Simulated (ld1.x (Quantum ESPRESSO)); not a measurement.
## LDA (PZ) TM dataset for Bk (Z = 97), non-relativistic all-electron reference.

```json
{
  "Element": "berkelium",
  "Generator": "ld1.x (Quantum ESPRESSO) 7.5",
  "Type": "norm-conserving Troullier–Martins (Kleinman–Bylander form)",
  "Functional": "LDA (PZ)",
  "Relativity": "non-relativistic",
  "Frozen core": "[Xe] 4f14 5d10 6s2",
  "Valence charge": "17",
  "Reference configuration": "5f8 6p6 6d1 7s2 7p0",
  "Partial waves": "7s (bound): rc 1.70 bohr; 6d (bound): rc 2.45 bohr; 5f (bound): rc 1.50 bohr; 6p (bound): rc 2.55 bohr",
  "Local potential": "the p channel",
  "Core correction": "none"
}
```

All-electron outer shells of the reference configuration (LDA (PZ), non-relativistic, ld1.x):

| shell | level (eV) | outermost node (bohr) | outermost maximum (bohr) |
| --- | --- | --- | --- |
| 5d | -131.72 | 0.40 | 0.72 |
| 6s | -40.50 | 0.81 | 1.42 |
| 6p | -24.85 | 0.85 | 1.55 |
| 5f | -16.13 | 0.38 | 0.85 |
| 6d | -3.79 | 0.96 | 2.12 |
| 7s | -3.73 | 1.86 | 3.81 |
| 7p | -1.50 | 2.14 | 4.83 |

(1) Does this generation succeed?

Answers

(1) No. ld1.x (Quantum ESPRESSO) 7.5 stopped with "run_pseudo: Errors in PS-KS equation": the pseudo-atom solver did not find the valence states with the expected number of nodes, which is the usual sign of a ghost state. The 7s radius of 1.70 bohr lies inside the outermost node of the all-electron wave at 1.86 bohr. Before that it printed "Warning: n=1, l=0 expected 0 nodes, found 1".

Time and hardware: the run behind this lasted 1.4 s of wall time on one thread (processor not recorded).
